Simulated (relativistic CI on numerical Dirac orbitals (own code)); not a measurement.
## Level scheme of Md²⁺

These numbers are calculated, not measured: Dirac-Coulomb-Breit CI, orbitals from a KLI potential per configuration, a model potential for QED, unscaled Slater integrals (own radial code, finite nucleus).

Configuration list (outside the closed core [Rn]): 5f13.

The lowest level is 5f13 2F°_7/2, with 100 % of that term; Hund's rules for 5f13 give 2F° with J = 7/2, in agreement.

```
No.  Configuration  Term    J  E (cm⁻¹)    %  Landé g   jj configuration (%)
  1           5f13   2F°  7/2       0.0  100    1.142          5f7/2^7 (100)
  2           5f13   2F°  5/2   16062.4  100    0.856  5f5/2^5 5f7/2^8 (100)
```

Energies count from the lowest computed level; ° marks odd parity. Filled j subshells are mostly left out of the jj labels.

The mean weight of the leading LS term, summed over parents, in these 2 levels is 100 %, and that of the leading jj configuration (from the same eigenvectors) 100 %.

One configuration and one scale for all Slater integrals: terms of lower spin can come out thousands of cm⁻¹ low, and their order can be wrong.

Run time: the run behind this took 0.17 s of wall time on one thread (processor not recorded).
